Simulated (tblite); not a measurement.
Compound: C₃H₁₂NOSi₂ (doublet state).
SMILES with atom numbers: `[CH3:1][NH:2][SiH2:3][SiH2:4][CH:5][O:6][CH3:7]` (hydrogens: H8, H9, H10 on C1; H11 on N2; H12, H13 on Si3; H14, H15 on Si4; H16 on C5; H17, H18, H19 on C7)

Structure used (GFN2-xTB), in Å, numbered top down from 1:
```
atom  x, y, z in Å
C1    -3.5553   -0.3319    0.0215
N2    -2.1243   -0.1580    0.0125
Si3   -1.3195    0.8606   -1.1173
Si4    0.9315    0.6982   -0.7453
C5     1.3432   -0.8542    0.1694
O6     2.5537   -1.2942    0.5821
C7     3.6572   -0.4593    0.3564
H8    -3.8200   -1.2713    0.5117
H9    -4.0779    0.4848    0.5335
H10   -3.9072   -0.3653   -1.0072
H11   -1.7413   -0.2273    0.9433
H12   -1.7833    0.3780   -2.4250
H13   -1.7731    2.2675   -1.0674
H14    1.4886    1.8589   -0.0146
H15    1.6647    0.7693   -2.0299
H16    0.5961   -1.5986    0.4039
H17    4.5409   -1.0230    0.6531
H18    3.5859    0.4540    0.9549
H19    3.7301   -0.1791   -0.6976
```

All values are computed: GFN2-xTB (tblite) harmonic vibrations without scaling, gas phase. Against measured fundamentals such values can be off by several per cent, at times by over 20. Modes of hydrogen on silicon can be 10 to 20 % off. One conformer, not necessarily the lowest. Open shells enter through the occupations alone, without spin polarisation, and single modes of such species can be off by tens of per cent.

Harmonic wavenumbers (cm⁻¹): 26.5, 31.8, 60.7, 92.9, 128.1, 143.1, 163.5, 193.9, 201.5, 288.7, 386.2, 455.2, 456.9, 471.8, 500.4, 526.8, 579.4, 593.4, 709.5, 741.9, 770.2, 811.3, 840.9, 873.8, 994.5, 1065.9, 1110.2, 1115.2, 1140.6, 1156.8, 1231.7, 1356.4, 1366.8, 1405.9, 1424.2, 1457.0, 1472.1, 1494.4, 1506.1, 2063.4, 2100.0, 2111.6, 2197.2, 2897.5, 2938.6, 2962.6, 2969.0, 3020.8, 3028.6, 3065.5, 3444.3.

A = 3889, B = 707.1, C = 615.1 MHz; mass 134.046 u (most abundant isotopes); point group C1, symmetry number 1; spin multiplicity 2.

**Question.** Zero-point energy?

**Answer.** ½Σν̃ = 31073 cm⁻¹ = 371.71 kJ/mol.

**Question.** Entropy at 200 K, 1 bar (ideal gas, RRHO, classical rotation)?

**Answer.** Translation 161.64, rotation 119.00, vibration 121.42, spin (R ln 2) 5.76: S = 407.8 J/(mol K).

**Question.** And Cp and H(200 K) − H(0)?

**Answer.** Cp = 141.65 J/(mol K), of which vibrations give 108.39 (their classical limit is 51 R = 424.0); H(200 K) − H(0) = 18.66 kJ/mol without the zero-point energy, 12.01 from vibrations.

**Question.** Blend soft modes into free rotors: weight 1/[1 + (100 cm⁻¹/ν̃)⁴] for the oscillator and the rest for a rotor with moment μB/(μ + B), μ = h/(8π²ν), B = 10⁻⁴⁴ kg m². What vibrational entropy results?

**Answer.** 106.80 J/(mol K) in place of 121.42, which changes −T·S at 200 K by +2.93 kJ/mol.

**Question.** How do the functions run with temperature in this model?

**Answer.** 
```csv
T (K),S (J/(mol K)),Cp (J/(mol K)),H − H(0) (kJ/mol),G − H(0) (kJ/mol),ln q(vib)
150,370.4,119.5,12.13,-43.43,5.53
250,441.8,163.1,26.29,-84.15,9.15
298.15,472.2,183.0,34.62,-106.16,10.78
400,531.4,221.2,55.25,-157.33,14.09
600,632.9,279.8,105.68,-274.05,20.09
900,758.2,337.7,199.00,-483.39,28.14
```

q(vib) and H(0) count from the zero-point level.

**Question.** Which modes carry the vibrational entropy at 200 K?

**Answer.** 26.5 cm⁻¹: 22.11; 31.8 cm⁻¹: 20.60; 60.7 cm⁻¹: 15.27; 92.9 cm⁻¹: 11.82; 128.1 cm⁻¹: 9.28; 143.1 cm⁻¹: 8.43 J/(mol K); the other 45 give 33.92 together.

**Question.** What must be added to the electronic energy to get the Gibbs energy at 200 K and 1 bar?

**Answer.** ZPE + [H(200 K) − H(0)] − T·S = 371.71 + 18.66 − 81.57 = 308.80 kJ/mol.

Hindered rotation and anharmonicity are outside this model. Other conformers, if any are populated, would add a mixing term that is left out. The structure is chiral; the term R ln 2 for an equal mix with its mirror image is left out.

The GFN2-xTB harmonic vibrations run behind this (19 atoms in its input) needed 0.66 s of wall time on one thread of Arm Neoverse V2. The host was shared with other jobs.
